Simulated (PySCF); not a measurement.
# Effect of structural changes

Level of theory: PySCF 2.14.0, quadratic response CAM-B3LYP/aug-cc-pVDZ first hyperpolarisability, Taylor convention, gas phase. Geometry: PBE0-D3(BJ)/def2-SVP.

Each molecule in one low-energy conformer. The parent is FC(F)(F)c1ccco1.

(1) How does the norm of the vector part βᵢ = ⅓ Σⱼ (βᵢⱼⱼ + βⱼᵢⱼ + βⱼⱼᵢ) of the static first hyperpolarisability change along this series?
- FC(F)(F)c1ccco1 (base)
- Fc1ccc(C(F)(F)F)o1 (H replaced by F)
- C#Cc1ccc(C(F)(F)F)o1 (H replaced by ethynyl)

## Answers

(1) 
| molecule | static β vector norm (au) | static β HRS (au) | S1 (eV) |
| --- | --- | --- | --- |
| FC(F)(F)c1ccco1 | 136 | 60 | 6.12 |
| Fc1ccc(C(F)(F)F)o1 | 184 | 74 | 6.07 |
| C#Cc1ccc(C(F)(F)F)o1 | 317 | 133 | 5.08 |

The norm of the vector part βᵢ = ⅓ Σⱼ (βᵢⱼⱼ + βⱼᵢⱼ + βⱼⱼᵢ) of the static first hyperpolarisability is lowest for FC(F)(F)c1ccco1 and highest for C#Cc1ccc(C(F)(F)F)o1.

Timing: 3 timed runs behind this (inputs of 12 to 14 atoms) needed 38 to 67 s of wall time each, on one thread of Arm Neoverse V2. The hosts were shared, so the times are rough.
